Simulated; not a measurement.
Problem. Coulomb parameter of the 4d shell of the technetium ion Tc3+ in the model configuration [Kr] 4d2.5 5p1.5, as a second difference U = [E(n + 0.5) + E(n - 0.5) - 2 E(n)] / (0.5)^2 with all orbitals relaxed. "Bare": the charge of the atom changes with n. "Screened": the 5p shell takes up the change at fixed total charge, which measures U(4d,4d) + U(5p,5p) - 2 U(4d,5p). Calculated with a radial shooting solver on a logarithmic mesh with Libxc functionals: scalar-relativistic Kohn-Sham, LDA (Slater exchange, Perdew-Wang correlation), spin-unpolarised, spherical densities, finite nucleus; Fermi nuclear charge, rms radius 4.4112 fm. Estimate both.

Solution. U(bare) = 13.769 eV, U(screened by 5p) = 2.719 eV, against the Slater integral F0(4d,4d) = 17.027 eV with frozen orbitals.

Run times: 5 timed runs behind this took 0.13 to 0.14 s of wall time each (median 0.13 s), on one thread (processor not recorded).
